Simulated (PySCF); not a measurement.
Excited states between 380 and 750 nm. Vertical TDDFT excitations of isolated species (PySCF; the level stands beside each; core orbitals frozen in the response), one conformer each, no solvent. Ions are computed without counter-ions or solvent.

1. `O=C=PC1CCC1`
2. `FC1(F)COCC[SiH2]1`
3. `Fc1cpccn1`
4. `FC(F)=C(F)C#P`
5. `O[SiH2][PH3+]`
6. `C=CC(=O)OC=C=O`

Question: For which of them does the calculation put a singlet between 380 and 750 nm?

Answer: 1 and 6.

1. (B3LYP/def2-SVPD on a GFN2-xTB geometry) 454 nm (f 0.001); 276 nm (f 0.005); 210 nm (f 0.033); 209 nm (f 0.000); 208 nm (f 0.132). S1 lies in the visible range (380 to 750 nm), at 454 nm, f = 0.0008; light of that wavelength is blue, and its complementary colour is yellow; a Tamm–Dancoff triplet lies at 521 nm, without intensity as long as spin–orbit coupling is left out.
2. (B3LYP/def2-SVPD on a GFN2-xTB geometry) 183 nm (f 0.007); 178 nm (f 0.007); 167 nm (f 0.019); 163 nm (f 0.021); 162 nm (f 0.032).
3. (CAM-B3LYP/def2-SVPD on a GFN2-xTB geometry) 268 nm (f 0.014); 255 nm (f 0.035); 232 nm (f 0.005); 225 nm (f 0.000); 224 nm (f 0.071).
4. (CAM-B3LYP/def2-SVPD on a GFN2-xTB geometry) 364 nm (f 0.000); 299 nm (f 0.088); 282 nm (f 0.000); 204 nm (f 0.013); 204 nm (f 0.642). No computed singlet lies in the visible range (380 to 750 nm); the lowest, at 364 nm, stands 0.14 eV above its violet end (3.26 eV); a Tamm–Dancoff triplet lies at 506 nm, without intensity as long as spin–orbit coupling is left out.
5. (PBE0/def2-SVPD on a GFN2-xTB geometry) 181 nm (f 0.000); 167 nm (f 0.035); 159 nm (f 0.014); 157 nm (f 0.005); 152 nm (f 0.011).
6. (PBE0/def2-SVPD on a GFN2-xTB geometry) 429 nm (f 0.000); 281 nm (f 0.169); 246 nm (f 0.000); 213 nm (f 0.188); 210 nm (f 0.000). S1 lies in the visible range (380 to 750 nm), at 429 nm, dark in the vertical dipole picture (f under 0.0005); light of that wavelength is violet, and its complementary colour is yellow-green; a Tamm–Dancoff triplet lies at 511 nm, without intensity as long as spin–orbit coupling is left out.

Wall time of the runs: TDDFT PBE0/def2-SVPD (2 runs, 9 to 12 atoms), 13 to 45 s each on one thread of Arm Neoverse N1; TDDFT B3LYP/def2-SVPD (2 runs, 14 to 16 atoms), 34 to 38 s each on one thread (processor not recorded); TDDFT CAM-B3LYP/def2-SVPD (2 runs, 7 to 10 atoms), 39 to 43 s each on one thread (processor not recorded). The times give a sense of scale, and aren't a controlled comparison. Some hosts were shared, so the times are rough.
